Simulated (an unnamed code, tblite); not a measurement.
Two members of one family (Same ligands, another metal), computed with the unnamed code in the gas phase; def2 core potentials for Ru, no spin–orbit coupling. The two geometries come from different levels. A negative affinity means that the extra electron isn't bound at that geometry and level; within about 0.2 eV of zero the sign isn't settled. Binding counts from free atoms in the multiplicity of their measured ground term, without zero-point energy. Singlets are spin-restricted. Names give formal oxidation states. A dash marks a value that wasn't run or was left out as unsound. The structures are stationary points that may keep the symmetry of their start. Remarks come from the PBE and PBE0 runs and from stability tests at other levels; not every state was tested. A HOMO above zero means that the electron is unbound at that level and held by the basis, or that self-interaction error raises the level; the energy of removing that electron tells which. HOMO above LUMO (over both spins in singlets and doublets, within one spin in higher multiplets; at PBE or PBE0), or a gap under 0.15 eV within one spin, warns that the state may not be the lowest or that an electron is smeared out.

First: Ru(PH3)2(CO)3 (singlet, charge 0, PBE-D4/def2-SVP geometry).

Cartesian coordinates in Å:
```
Ru -0.005 -0.006 0.008
P 0.957 1.232 -1.707
H 0.295 2.409 -2.184
H 1.195 0.612 -2.977
H 2.259 1.802 -1.521
P -0.967 -1.245 1.725
H -2.234 -1.875 1.511
H -1.274 -0.607 2.969
H -0.272 -2.378 2.253
C -1.470 1.233 0.068
O -2.348 2.004 0.080
C 1.553 0.298 1.088
O 2.516 0.500 1.722
C -0.085 -1.534 -1.152
O -0.120 -2.446 -1.882
```

```tsv
level	HOMO (eV)	LUMO (eV)	gap (eV)	vertical IE (eV)	vertical EA (eV)	binding per atom (eV)
PBE-D4/def2-SVP	-4.96	-1.70	3.25	–	–	4.46
PBE-D4/def2-TZVP	-5.17	-1.93	3.24	7.69	–	4.43
PBE-D4/def2-TZVPD	-5.22	-2.03	3.19	–	0.19	4.43
r2SCAN-D4/def2-TZVP	-5.35	-1.70	3.65	7.70	–	4.26
r2SCAN-D4/def2-TZVPD	-5.38	-1.75	3.63	–	-0.01	4.26
```

Metal–donor distances: 2 × P 2.32 to 2.33 Å, 3 × C 1.92 Å. The relaxed triplet lies at 1.77 eV (r2SCAN-D4/def2-TZVP) to 2.11 eV (LDA (SPW92)/def2-TZVP) from the singlet. Remarks: gap within one spin near zero at PBE or PBE0 (+1 doublet), HOMO above zero (-1 doublet), gap within one spin near zero at PBE or PBE0 (-1 doublet).

Second: Fe(PH3)2(CO)3 (singlet, charge 0, r2SCAN-D4/def2-SVP geometry).

```xyz
15

Fe    0.001    0.001   -0.003
P    -1.375   -1.504   -0.748
H    -1.785   -1.471   -2.110
H    -2.666   -1.626   -0.163
H    -1.009   -2.878   -0.693
P     1.380    1.500    0.753
H     0.932    2.438    1.726
H     1.974    2.428   -0.147
H     2.570    1.090    1.417
C    -1.093    1.276   -0.550
O    -1.813    2.115   -0.909
C     1.255   -0.606   -1.091
O     2.077   -1.008   -1.807
C    -0.166   -0.661    1.627
O    -0.282   -1.095    2.699
```

Problem. Estimate how these quantities change from the first to the second (second minus first).

Solution. 
```
               level  Δ HOMO (eV)  Δ LUMO (eV)  Δ gap (eV)  Δ vertical IE (eV)  Δ vertical EA (eV)  Δ binding per atom (eV)
     PBE-D4/def2-SVP         0.10        -0.14       -0.24                   –                   –                    -0.09
    PBE-D4/def2-TZVP         0.02        -0.26       -0.28                0.03                   –                    -0.11
   PBE-D4/def2-TZVPD         0.02        -0.26       -0.27                   –                0.15                    -0.11
 r2SCAN-D4/def2-TZVP         0.05        -0.24       -0.29               -0.08                   –                    -0.13
r2SCAN-D4/def2-TZVPD         0.05        -0.24       -0.29                   –                0.18                    -0.13
```

Metal–donor distances: 2 × P 2.17 Å, 3 × C 1.77 Å. The relaxed triplet lies at 1.19 eV (PBE0-D4/def2-TZVP) to 2.17 eV (LDA (SPW92)/def2-TZVP) from the singlet. Remarks: HOMO above zero (-1 doublet).

Timing: 52 timed runs behind this (inputs of 15 atoms), on 1 to 4 threads of AMD EPYC 7R13 or Arm Neoverse N1, plus one NVIDIA H100 GPU for 18 of the runs. Of these: PBE-D4/def2-SVP single point in the unnamed code (2 runs), 4 to 5 s each on 2 to 4 threads; PBE-D4/def2-TZVP single point in the unnamed code (6 runs), 6 to 57 s each on 2 to 4 threads, plus one NVIDIA H100 GPU for 3 of the runs; r2SCAN-D4/def2-TZVP single point in the unnamed code (6 runs), 6.5 s to 2.1 min each on 2 to 4 threads, plus one NVIDIA H100 GPU for 3 of the runs; PBE0-D4/def2-TZVP single point in the unnamed code (6 runs), 6.5 s to 2.6 min each on 2 to 4 threads, plus one NVIDIA H100 GPU for 3 of the runs; r2SCAN-D4/def2-SVP relaxation in the unnamed code, 40 s on 4 threads; PBE-D4/def2-SVP relaxation in the unnamed code, 47 s on one NVIDIA H100 GPU, with 2 threads. The times give a sense of scale, and aren't a controlled comparison. The hosts and some GPUs were shared, and the unnamed code was a development build.
